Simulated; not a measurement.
Values are calculated unless marked as measured or tabulated.
All-electron atom: the protactinium ion Pa37+ in [Kr] 4d10 4f8.

Level of theory: non-relativistic Kohn-Sham, PBE, spin-polarised, spherical densities, point nucleus; open shells are filled with parallel spins first (spin-orbit coupling, left out, can overturn this in heavy ions); relativity is left out, which matters for an element this heavy (a radial shooting solver on a logarithmic mesh with Libxc functionals).

Energy parts (eV):
total: -660531.69
kinetic: 660441.36
electron-nucleus: -1491938.75
Hartree: 181144.55
exchange-correlation: -10178.85

Orbitals (lengths in bohr, moments of r in powers of bohr; <r^-3> diverges for s and p1/2):
\begin{tabular}{lrrrrrr}
orbital & occ. & eigenvalue (eV) & <1/r> & <r^-3> & <r^2> & <r> \\ \hline
1s down & 1 & -99537.40 & 90.44 & - & 0.0003689 & 0.01662 \\
1s up & 1 & -99537.38 & 90.44 & - & 0.0003689 & 0.01662 \\
2s up & 1 & -18321.56 & 21.44 & - & 0.005669 & 0.06957 \\
2s down & 1 & -18320.86 & 21.44 & - & 0.005668 & 0.06957 \\
2p up & 3 & -17763.40 & 21.48 & 27200 & 0.004163 & 0.05868 \\
2p down & 3 & -17763.00 & 21.48 & 27200 & 0.004163 & 0.05867 \\
3s up & 1 & -5574.441 & 8.465 & - & 0.03395 & 0.1727 \\
3s down & 1 & -5563.000 & 8.476 & - & 0.03389 & 0.1726 \\
3p up & 3 & -5304.241 & 8.427 & 6188 & 0.03097 & 0.1638 \\
3p down & 3 & -5293.935 & 8.438 & 6206 & 0.03091 & 0.1636 \\
3d up & 5 & -4800.759 & 8.369 & 1123 & 0.02344 & 0.1420 \\
3d down & 5 & -4793.493 & 8.379 & 1126 & 0.02338 & 0.1418 \\
4s up & 1 & -2270.572 & 3.996 & - & 0.1422 & 0.3560 \\
4s down & 1 & -2260.095 & 3.985 & - & 0.1427 & 0.3566 \\
4p up & 3 & -2145.984 & 3.933 & 1765 & 0.1411 & 0.3535 \\
4p down & 3 & -2135.382 & 3.922 & 1752 & 0.1417 & 0.3542 \\
4d up & 5 & -1916.619 & 3.812 & 301.4 & 0.1359 & 0.3448 \\
4d down & 5 & -1905.423 & 3.799 & 298.7 & 0.1365 & 0.3457 \\
4f up & 7 & -1609.700 & 3.623 & 80.87 & 0.1174 & 0.3205 \\
4f down & 1 & -1596.304 & 3.613 & 80.45 & 0.1183 & 0.3217 \\
\end{tabular}

The highest occupied level is 4f down at -1596.3 eV. The spin density at the nucleus is -8.46 e/bohr^3 (1s 0.03, 2s -3.31, 3s -16.72, 4s 11.54).

Time and hardware: the calculation behind this took 0.17 s of wall time on one thread (processor not recorded).
